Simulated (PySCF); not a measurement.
**Core-level binding energies of ZnMe2(tn)**

Species: ZnMe2(tn), C₅H₁₆N₂Zn (singlet state).
Cartesian coordinates in Å at the PBE0-D3(BJ)/def2-SVP level; atoms count from 1:
```
atom  x, y, z in Å
Zn1    1.3212    0.0067    0.5477
C2     0.7198   -0.0209    2.4612
H3    -0.3726    0.0974    2.5960
H4     1.1883    0.7805    3.0604
H5     0.9869   -0.9658    2.9692
C6     2.8622    0.0365   -0.7379
H7     2.5340   -0.0127   -1.7954
H8     3.5647   -0.8046   -0.5975
H9     3.4743    0.9527   -0.6517
N10   -0.0460    1.5259   -0.4031
C11   -1.4769    1.2815   -0.2806
C12   -1.9133   -0.0207   -0.9383
C13   -1.4516   -1.3102   -0.2730
N14   -0.0183   -1.5332   -0.4078
H15    0.2074    2.3994    0.0564
H16    0.2318    1.6236   -1.3795
H17   -1.7154    1.2405    0.7944
H18   -2.0789    2.1055   -0.7100
H19   -3.0149   -0.0309   -0.9555
H20   -1.6049   -0.0211   -2.0014
H21   -2.0447   -2.1473   -0.6893
H22   -1.6796   -1.2636    0.8042
H23    0.2528   -1.6256   -1.3865
H24    0.2530   -2.4022    0.0497
```

Theory: delta-SCF UKS SCAN, pcX-2 on the ionised atom (unc-x2c-TZVPall on a metal), pcseg-1 elsewhere, spin-free X2C (PySCF 2.14.0). Vertical ΔSCF values, vacuum level as zero.

**Question.** List the computed XPS lines with their assignment.

**Answer.** 
```json
{"atom(s)": "C2/C6", "bonded to": "3 H and Zn", "level": "C 1s", "binding energy (eV)": "288.06", "above the level's lowest (eV)": "0.00", "count": "2"}
{"atom(s)": "C12", "bonded to": "2 C and 2 H", "level": "C 1s", "binding energy (eV)": "291.21", "above the level's lowest (eV)": "+3.15", "count": "1"}
{"atom(s)": "C11/C13", "bonded to": "N, C and 2 H", "level": "C 1s", "binding energy (eV)": "291.87", "above the level's lowest (eV)": "+3.81", "count": "2"}
{"atom(s)": "N10/N14", "bonded to": "C, 2 H and Zn", "level": "N 1s", "binding energy (eV)": "405.62", "above the level's lowest (eV)": "0.00", "count": "2"}
```

The listed C 1s values span 3.81 eV, from C2/C6 (bonded to 3 H and Zn) to C11/C13 (bonded to N, C and 2 H).

**Question.** Which photon energy gives electrons from N 1s of N10/N14 a kinetic energy of 100 eV, and what is their de Broglie wavelength?

**Answer.** hν = 405.62 + 100 = 505.62 eV, recoil neglected; λ = 12.264 Å/√(E/eV) = 1.23 Å.

**Question.** Which photon wavelength matches the N 1s of N10/N14 threshold?

**Answer.** λ = hc/E = 12398.42 eV Å / 405.62 eV = 30.567 Å.

One atom of each set of topologically equivalent atoms was ionised and stands for the set; in this conformer not all members are related by symmetry, and their own values weren't computed. Not every level is listed. No level of zinc is listed. Geometry: PBE0-D3(BJ)/def2-SVP; no solvent, vibrations or thermal averaging. Metal 2p energies of this one-determinant scheme are less reliable than its 1s energies.

The PySCF run behind this (24 atoms in its input) took 80 s on 2 threads of Intel Xeon 6975P-C, with a peak memory of 1.2 GiB. The host was shared, so the time is rough.
